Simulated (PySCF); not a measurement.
Work out the structure from these simulated measurements.

Formula: C5H8NOP.

| Property | Result |
| --- | --- |
| Dipole | 4.09 D [PBE0/def2-SVPD] |
| UV, strongest line | among the 8 lowest singlet transitions: S8 at 7.07 eV (175 nm, f = 0.067) [TDDFT PBE0/def2-SVPD] |
| UV, first state | lowest singlet excitation: 3.90 eV (318 nm, f = 0.009) [TDDFT PBE0/def2-SVPD] |
| 1H NMR | chemical shifts (computed TMS as zero) by class: 2.58 (3 H), 2.57 (2 H), 1.53 (3 H) ppm [GIAO PBE0/pcSseg-1] |
| Rotational structure | rotational constants A, B, C: 1.961, 1.614, 1.283 GHz [GFN2-xTB] |
| 13C NMR | chemical shifts (computed TMS as zero) by class: 226.4 (1 C), 121.7 (1 C), 33.2 (1 C), 14.0 (1 C), 10.1 (1 C) ppm [GIAO PBE0/pcSseg-1] |

Gas-phase values; electronic properties from PySCF, density fitting. Levels stand in brackets. Geometry: GFN2-xTB, one conformer, isolated molecule. Each NMR value is the plain mean over a class of atoms that symmetry, rotation or inversion makes alike.

**Question.** Give a SMILES that accounts for the data.

**Answer.** Numbering: `[CH3:1][C:2](=[O:3])[P:4]([CH3:5])[CH2:6][C:7]#[N:8]`. 5 carbons fall into 5 classes; from least to most shielded: carbonyl carbon [C2] (226.4 ppm), nitrile carbon [C7] (121.7 ppm), methyl carbon next to a carbonyl [C1] (33.2 ppm), sp3 carbon bound to phosphorus [C6] (14.0 ppm), sp3 carbon bound to phosphorus [C5] (10.1 ppm). Hydrogen classes from least to most shielded: 3 H on a methyl carbon next to a carbonyl, C1 (2.58 ppm, a mean of values up to 0.5 ppm apart in this geometry), 2 H on an sp3 carbon bound to phosphorus, C6 (2.57 ppm, a mean of values up to 0.6 ppm apart in this geometry), 3 H on an sp3 carbon bound to phosphorus, C5 (1.53 ppm, a mean of values up to 1.1 ppm apart in this geometry). S1 is mainly HOMO→LUMO (weight 0.86); the largest Löwdin shares of the orbital it empties are 0.35 on the phosphine phosphorus, 0.34 on the carbonyl oxygen, 0.11 on the carbonyl carbon and 0.06 on the methyl carbon next to a carbonyl, of the orbital it fills 0.34 on the carbonyl carbon, 0.29 on the carbonyl oxygen, 0.13 on the phosphine phosphorus and 0.07 on the methyl carbon next to a carbonyl. The optimised geometry has point group C1 and is an asymmetric top. Structure: `CC(=O)P(C)CC#N`. Computed isomers that give other values at the same levels: `C=C(C)[P@@H](=O)CC#N` (13C chemical shifts (computed TMS as zero) by class: 149.1 (1 C), 138.3 (1 C), 119.3 (1 C), 22.1 (1 C), 21.0 (1 C) ppm); `CN(C)c1cocp1` (13C chemical shifts (computed TMS as zero) by class: 185.6 (1 C), 165.8 (1 C), 133.6 (1 C), 44.3 (2 C) ppm); `CP(N)c1ccoc1` (13C chemical shifts (computed TMS as zero) by class: 151.3 (1 C), 148.4 (1 C), 135.8 (1 C), 116.5 (1 C), 27.1 (1 C) ppm). The assignments are read from this structure; whether some other isomer fits the data as well wasn't checked.

Shape of the structure used: `[CH3:1][C:2](=[O:3])[P:4]([CH3:5])[CH2:6][C:7]#[N:8]`: C1–C2–P4–C5 153°, C2–P4–C6–C7 43°.

Wall times with 16 atoms in the input: PBE0/pcSseg-1 NMR shielding (4 runs), 69 to 88 s each; TDDFT PBE0/def2-SVPD, 1.7 min. They ran on one thread (processor not recorded). This isn't a like-for-like benchmark.
